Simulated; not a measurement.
A set of 12 reactions (substitution), with CCSD(T)/CBS values in kJ/mol:

| reaction | ΔE |
| --- | --- |
| `CC(C)=CC(C)C` + `[BH2][GeH2][OH]` → `[BH2][GeH2][O]C` + `CCC=C(C)C` | 60.2 |
| `F[CH2][Al]1[CH2][CH2]1` + `CNBO` → `CNBOCF` + `[CH2]1[CH2][AlH]1` | 21.4 |
| `FC(F)=C(F)C(F)F` + `C[SiH2]O` → `C[SiH2]OC(F)F` + `FC=C(F)F` | -10.2 |
| `C=[C](O)[GeH3]` + H₂Se → `C=[C]([GeH3])[SeH]` + H₂O | -42.2 |
| `F[CH2][GaH][I]` + `O[SiH2]O` → `O[SiH2]OCF` + `[GaH2][I]` | 33.2 |
| `CCCCCCC=O` + H₂Te → `O=C[TeH]` + `CCCCCC` | -0.9 |
| `CC1(O)[SiH2]S1` + `[OH][Al]([OH])[O][SiH3]` → `C[O][Al]([OH])[O][SiH3]` + `OC1[SiH2]S1` | 79.3 |
| `CCCCCCC=O` + `CCCCCS` → `CCCCCSCCCCC` + `CC=O` | 0.7 |
| `COCCF` + H₂Se → `COC[SeH]` + `CF` | 11.9 |
| `CCCCCCC=O` + `O[SiH3]` → `O=CO[SiH3]` + `CCCCCC` | -31.8 |
| `C[CH](C)[Zn][Cl]` + `[OH][Sb]([F])[F]` → `C[O][Sb]([F])[F]` + `C[CH2][Zn][Cl]` | 45.5 |
| `FC(F)=C(F)C(F)F` + `[OH][GaH2]` → `FC(F)[O][GaH2]` + `FC=C(F)F` | -20.4 |

Calculated with an electronic-structure code (gas phase, PBE0-D4/def2-TZVP geometries, no zero-point term in ΔE). CCSD(T)/CBS adds triple-zeta CCSD(T) − MP2 to the extrapolated MP2 energy (def2 sets, frozen cores). This one scheme is used for every species. Functionals use def2-TZVPP. B3LYP here is the variant with VWN-RPA as its local correlation; programs differ in this. Elements past krypton have def2 core potentials. For Ga, Ge, I, Sb, Se, Te outer-core shells are correlated without core-valence functions, which leaves a few kJ/mol of doubt a bond. Scalar relativity is left out up to krypton. Each species was taken in one conformer, which may not be the lowest. Close contacts that the SMILES don't draw, and that count in the energies: Al···F 2.09 Å in `F[CH2][Al]1[CH2][CH2]1`; Ga···F 2.23 Å in `FC(F)[O][GaH2]`.

(1) Give the mean, mean absolute and largest difference (level minus CCSD(T)/CBS, kJ/mol) for: PBE-D4, r2SCAN-D4, PBE0-D4, B3LYP-D4, ωB97X-V, B2PLYP, PBE, PBE0, B3LYP, MP2/def2-TZVPP, SCS-MP2/def2-TZVPP, HF/def2-QZVPP, SCS-MP2/def2-QZVPP, HF/CBS(def2). (An estimate is asked.)

The largest T1 diagnostic in the set is 0.016, for `O=C[TeH]` (customary mark 0.02).

CCSD(T)/CBS is a level of theory with its own doubt, and the functionals carry their triple-zeta basis error, so these figures describe this set and don't rank the functionals.

## Answers

(1) The calculation gave: 
```json
{"level": "PBE-D4", "mean": "-3.4", "mean absolute": "6.0", "largest": "-17.6"}
{"level": "r2SCAN-D4", "mean": "-3.2", "mean absolute": "5.9", "largest": "16.2"}
{"level": "PBE0-D4", "mean": "-2.2", "mean absolute": "4.2", "largest": "12.3"}
{"level": "B3LYP-D4", "mean": "-4.7", "mean absolute": "6.9", "largest": "13.2"}
{"level": "ωB97X-V", "mean": "-2.4", "mean absolute": "7.6", "largest": "17.2"}
{"level": "B2PLYP", "mean": "-2.5", "mean absolute": "5.1", "largest": "11.3"}
{"level": "PBE", "mean": "-2.5", "mean absolute": "6.4", "largest": "19.8"}
{"level": "PBE0", "mean": "-1.3", "mean absolute": "5.1", "largest": "17.0"}
{"level": "B3LYP", "mean": "-3.1", "mean absolute": "8.1", "largest": "22.0"}
{"level": "MP2/def2-TZVPP", "mean": "-0.4", "mean absolute": "3.2", "largest": "-9.2"}
{"level": "SCS-MP2/def2-TZVPP", "mean": "-1.7", "mean absolute": "2.5", "largest": "-6.0"}
{"level": "HF/def2-QZVPP", "mean": "-4.8", "mean absolute": "17.1", "largest": "-26.1"}
{"level": "SCS-MP2/def2-QZVPP", "mean": "-0.8", "mean absolute": "1.1", "largest": "-4.2"}
{"level": "HF/CBS(def2)", "mean": "-4.8", "mean absolute": "17.1", "largest": "-26.2"}
```

Wall times of runs on species here (3 to 33 atoms): PBE-D4/def2-TZVPP single point (42 runs), 0.25 to 5.5 s each on 2 to 11 threads, plus one NVIDIA H100 GPU for 7 of the runs; B3LYP-D4/def2-TZVPP single point (42 runs), 0.25 to 8 s each on 2 to 11 threads, plus one NVIDIA H100 GPU for 7 of the runs; wB97X-V/def2-TZVPP single point (42 runs), 0.5 to 15 s each on 2 to 11 threads, plus one NVIDIA H100 GPU for 7 of the runs; CCSD(T)/def2-QZVPP single point (7 runs), 1.4 to 27 s each on 2 threads, plus one NVIDIA H100 GPU for 3 of the runs; PBE0-D4/def2-TZVP relaxation (42 runs), 0.8 s to 2.8 min each on 2 to 11 threads, plus one NVIDIA H100 GPU for 8 of the runs; PBE0-D4/def2-TZVP vibrational analysis (29 runs), 0.8 s to 3.1 min each on 2 to 4 threads, plus one NVIDIA H100 GPU for one of the runs. They ran on various AMD EPYC, Arm Neoverse and Intel Xeon processors (where recorded). Some hosts and some GPUs were shared with other jobs. The program was a development build.
